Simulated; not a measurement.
Ionisation ladder of manganese, from Mn I to Mn VI. Each ion is in the ground configuration listed by NIST, and IE = E(next ion) - E(this ion). Method: scalar-relativistic Kohn-Sham, PBEsol, spin-polarised, spherical densities, finite nucleus; open shells are filled with parallel spins first; Fermi nuclear charge, rms radius 3.7057 fm; computed with a radial shooting solver on a logarithmic mesh with Libxc functionals.

species,configuration,E (hartree),"IE, Delta-SCF (eV)",-e(HOMO) (eV),HOMO,"IE, NIST (eV)",kind,error (eV)
Mn I,[Ar] 3d5 4s2,-1157.36508,7.186,4.466,4s down,7.434,exp.,-0.249
Mn II,[Ar] 3d5 4s1,-1157.10102,16.255,12.648,4s up,15.640,exp.,+0.615
Mn III,[Ar] 3d5,-1156.50365,34.114,25.856,3d up,33.67,exp.,+0.446
Mn IV,[Ar] 3d4,-1155.24999,52.333,42.819,3d up,51.2,semi-emp.,+1.123
Mn V,[Ar] 3d3,-1153.32677,72.804,62.224,3d up,72.4,semi-emp.,+0.394
Mn VI,[Ar] 3d2,-1150.65126,95.232,83.715,3d up,95.60,exp.,-0.372

Reference values: NIST Atomic Spectra Database (exp. = measured, semi-emp. = semi-empirical, theory = theoretical value adopted there). Errors are taken from the NIST values before rounding. The ionisation energy per charge of the ion left behind rises most, in proportion, at Mn III ([Ar] 3d5), from 8.128 to 11.371 eV. Against the entries that are not theoretical the mean signed error is +0.7 % and the largest +3.9 %. Open shells are spherical and high-spin; term and fine-structure splittings are not resolved.

Run times: 7 timed runs behind this needed 0.15 to 5.3 s of wall time each (median 0.18 s), on one thread (processor not recorded).
